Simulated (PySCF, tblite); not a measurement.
Isomers of C6H11FSSi, one GFN2-xTB conformer each. Single-point energies are computed at PBE0/pcSseg-1 (PySCF, gas phase, no added dispersion term), electronic only.

```tsv
SMILES	GFN2-xTB relative energy (kcal/mol)
CS[SiH2]C1=CCC[C@H]1F	0.8
FC[C@@H]1C[C@@]12C[C@@H]2S[SiH3]	20.5
C=C[C@@]1(F)CS[SiH2][C@@H]1C	5.0
CSC[SiH2]C1=CC[C@H]1F	50.7
CS/C(=C/C1CC1)[SiH2]F	0.0
C=C(C)/C=C(\[SiH2]F)SC	2.5
CCS[SiH2]C1=CC[C@@H]1F	25.0
```

Conformers: `[CH3:1][S:2][SiH2:3][C:4]1=[CH:5][CH2:6][CH2:7][C@H:8]1[F:9]` with C1–S2–Si3–C4 -178°, S2–Si3–C4–C5 7°, C4–C5–C6–C7 -11°, C5–C6–C7–C8 16°, C6–C7–C8–F9 -137°, Si3–C4–C8–C7 -167°; `[F:1][CH2:2][C@@H:3]1[CH2:4][C@@:5]12[CH2:6][C@@H:7]2[S:8][SiH3:9]` with F1–C2–C3–C4 151°, C6–C7–S8–Si9 -159°; `[CH2:1]=[CH:2][C@@:3]1([F:4])[CH2:5][S:6][SiH2:7][C@@H:8]1[CH3:9]` with C1–C2–C3–F4 0°, C2–C3–C5–S6 169°, C3–C5–S6–Si7 -15°, C5–S6–Si7–C8 -11°, S6–Si7–C8–C9 158°; `[CH3:1][S:2][CH2:3][SiH2:4][C:5]1=[CH:6][CH2:7][C@H:8]1[F:9]` with C1–S2–C3–Si4 -65°, S2–C3–Si4–C5 -167°, C3–Si4–C5–C6 9°; `[CH3:1][S:2]/[C:3](=[CH:4]/[CH:5]1[CH2:6][CH2:7]1)[SiH2:8][F:9]` with C1–S2–C3–C4 -4°, C3–C4–C5–C6 143°, S2–C3–Si8–F9 -126°; `[CH2:1]=[C:2]([CH3:3])/[CH:4]=[C:5](\[SiH2:6][F:7])[S:8][CH3:9]` with C1–C2–C4–C5 180°, C4–C5–Si6–F7 60°, C4–C5–S8–C9 -4°; `[CH3:1][CH2:2][S:3][SiH2:4][C:5]1=[CH:6][CH2:7][C@@H:8]1[F:9]` with C1–C2–S3–Si4 -75°, C2–S3–Si4–C5 -169°, S3–Si4–C5–C6 -9°.

Task: What does PBE0/pcSseg-1 give for the same structures?

Result: 
```tsv
SMILES	PBE0/pcSseg-1 E (Eh)	PBE0/pcSseg-1 (kcal/mol)	GFN2-xTB (kcal/mol)	point group
C=C(C)/C=C(\[SiH2]F)SC	-1022.09240	0.0	2.5	C1
C=C[C@@]1(F)CS[SiH2][C@@H]1C	-1022.08775	2.9	5.0	C1
CS[SiH2]C1=CCC[C@H]1F	-1022.08762	3.0	0.8	C1
CS/C(=C/C1CC1)[SiH2]F	-1022.08441	5.0	0.0	C1
CCS[SiH2]C1=CC[C@@H]1F	-1022.04822	27.7	25.0	C1
FC[C@@H]1C[C@@]12C[C@@H]2S[SiH3]	-1022.02344	43.3	20.5	C1
CSC[SiH2]C1=CC[C@H]1F	-1022.01933	45.9	50.7	C1
```

GFN2-xTB puts CS/C(=C/C1CC1)[SiH2]F lowest instead; measured from each level's own lowest isomer, the values differ by up to 22.8 kcal/mol (FC[C@@H]1C[C@@]12C[C@@H]2S[SiH3]: 20.5 against 43.3). As drawn, the lowest has an Si–F bond, which the highest lacks; the highest has a four-membered ring, which the lowest lacks. Neighbours under 2.5 kcal/mol apart (C=C[C@@]1(F)CS[SiH2][C@@H]1C and CS[SiH2]C1=CCC[C@H]1F; CS[SiH2]C1=CCC[C@H]1F and CS/C(=C/C1CC1)[SiH2]F) can change places with a better method, another conformer or zero-point energy.

Task: Which frontier levels, dipoles and rotational constants go with these structures?

Result: 
```
                          SMILES  HOMO (eV, PBE0/pcSseg-1)  LUMO (eV)  dipole (D)       A, B, C (MHz)
          C=C(C)/C=C(\[SiH2]F)SC                     -6.03      -1.31        2.32  1202, 944.4, 558.8
    C=C[C@@]1(F)CS[SiH2][C@@H]1C                     -6.74      -0.21        2.82  1872, 991.7, 762.5
           CS[SiH2]C1=CCC[C@H]1F                     -6.72      -0.44        1.09  2510, 599.7, 498.7
           CS/C(=C/C1CC1)[SiH2]F                     -6.00      -0.62        2.61  1188, 866.4, 545.7
          CCS[SiH2]C1=CC[C@@H]1F                     -6.79      -0.66        1.30  2954, 503.9, 450.8
FC[C@@H]1C[C@@]12C[C@@H]2S[SiH3]                     -6.80       0.22        1.74  1520, 792.9, 639.4
           CSC[SiH2]C1=CC[C@H]1F                     -6.18      -0.65        2.70  3105, 445.5, 414.4
```

Task: What happens when harmonic zero-point energies from GFN2-xTB frequencies are added?

Result: 
| SMILES | ZPE (kcal/mol) | electronic (kcal/mol) | with ZPE (kcal/mol) |
| --- | --- | --- | --- |
| C=C(C)/C=C(\[SiH2]F)SC | 93.6 | 0.0 | 0.0 |
| C=C[C@@]1(F)CS[SiH2][C@@H]1C | 95.4 | 2.9 | 4.8 |
| CS[SiH2]C1=CCC[C@H]1F | 95.4 | 3.0 | 4.8 |
| CS/C(=C/C1CC1)[SiH2]F | 94.4 | 5.0 | 5.8 |
| CCS[SiH2]C1=CC[C@@H]1F | 94.8 | 27.7 | 29.0 |
| FC[C@@H]1C[C@@]12C[C@@H]2S[SiH3] | 93.7 | 43.3 | 43.4 |
| CSC[SiH2]C1=CC[C@H]1F | 93.5 | 45.9 | 45.7 |

The zero-point energies span 1.9 kcal/mol. The order is unchanged.

Task: As an exercise, what shares would exp(−E/RT) give at 298.15 K from these electronic energies alone (no entropy, no degeneracies)?

Result: RT = 0.592 kcal/mol: C=C(C)/C=C(\[SiH2]F)SC 98.6 %, C=C[C@@]1(F)CS[SiH2][C@@H]1C 0.7 %, CS[SiH2]C1=CCC[C@H]1F 0.6 %, CS/C(=C/C1CC1)[SiH2]F under 0.1 %, CCS[SiH2]C1=CC[C@@H]1F under 0.1 %, FC[C@@H]1C[C@@]12C[C@@H]2S[SiH3] under 0.1 %, CSC[SiH2]C1=CC[C@H]1F under 0.1 %.

Wall-clock times with 20 atoms in the input: PBE0/pcSseg-1 NMR shielding in PySCF (7 runs), 45 to 99 s each. They ran on one thread of various Arm Neoverse and Intel Xeon processors. Each time covers all that its run computed. The hosts were shared with other jobs, which can slow a run.
